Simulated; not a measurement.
Computed with an electronic-structure code on PBE0-D4/def2-TZVP structures; ΔE is electronic, products minus reactants. CCSD(T)/CBS adds triple-zeta CCSD(T) − MP2 to the extrapolated MP2 energy (def2 sets, frozen cores). This one scheme is used for every species. DFT in def2-TZVPP. B3LYP here is the variant with VWN-RPA as its local correlation; programs differ in this. Each species was taken in one conformer, which may not be the lowest.

`C[SiH](F)[SiH2]F` + `BS` → `BSC` + `F[SiH2][SiH2]F`  (substitution at a C–Si bond)

```csv
level,ΔE (kJ/mol)
r2SCAN-D4,58.2
ωB97X-V,56.2
B2PLYP,55.1
B3LYP,53.9
SCS-MP2/def2-TZVPP,54.6
MP2/def2-QZVPP,56.5
MP2/CBS(def2),56.3
CCSD/CBS(def2),57.3
```

(1) What does CCSD(T)/CBS give? (Best estimate.)

Largest T1 diagnostic among the species: 0.015.

Results:

(1) Computed: +56.3 kJ/mol. The listed levels differ from it by 1.9, -0.1, -1.2, -2.4, -1.7, 0.2, 0.0, 1.0 kJ/mol.

CCSD(T)/CBS has its own doubt, a few kJ/mol and more with outer-core shells, so smaller differences from it don't rank the levels.

Wall-clock times of runs on species here (5 to 11 atoms): PBE0-D4/def2-TZVPP single point (4 runs), 0.55 to 2.9 s each; PBE0-D4/def2-TZVP vibrational analysis (3 runs), 8 s to 2.2 min each. They ran on 2 to 4 threads of AMD EPYC 7R13 or Arm Neoverse V1 (where recorded). Some hosts were shared, and the program was a development build.
